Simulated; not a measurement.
The tellurium ion Te2+, 50 electrons, occupied as [Kr] 4d10 5s2 5p1 4f1 (not the ground configuration). All-electron calculation, scalar-relativistic Kohn-Sham, revPBE, spin-polarised, spherical densities, finite nucleus; open shells are filled with parallel spins first (spin-orbit coupling, left out, can overturn this in heavy ions); Fermi nuclear charge, rms radius 4.7423 fm. Program: a radial shooting solver on a logarithmic mesh with Libxc functionals.

Local quantities along the radius. ELF = 1/(1 + alpha^2) is the electron localisation function; alpha = (tau - tau_W)/tau_unif compares the Pauli kinetic energy density with that of the uniform gas (summed over spins). tau is taken from the large components.

r (bohr)    ELF    alpha
0.001788  0.999  0.02400
0.002423  0.999  0.02560
0.003284  0.999  0.02853
0.004486  0.999  0.03377
0.00608   0.998  0.04274
0.00824   0.997  0.05916
0.01126   0.991  0.09310
0.01526   0.973   0.1674
0.02068   0.890   0.3511
0.02825   0.602   0.8130
0.03828   0.332    1.418
0.0523    0.414    1.189
0.07088   0.687   0.6755
0.09607   0.737   0.5968
0.1312    0.447    1.112
0.1779    0.357    1.343
0.2411    0.689   0.6716
0.3293    0.726   0.6142
0.4463    0.242    1.768
0.6049    0.454    1.097
0.8264    0.767   0.5507
1.12      0.564   0.8787
1.518     0.277    1.616
2.074     0.388    1.256
2.81      0.220    1.882
3.809     0.028    5.904
5.203     0.015    8.218
7.052     0.006    12.42
9.557     0.001    32.85
13.06     0.000    219.6

On this mesh the ELF has minima near r = 0.045, 0.15, 0.52, 1.5 bohr, which separate the shells, and maxima near 0.083 (0.75), 0.28 (0.76), 0.83 (0.77), 2.4 (0.39).

Time and hardware: the calculation behind this took 0.32 s of wall time on one thread of Arm Neoverse N1. The host was shared with other jobs, which can slow a run.
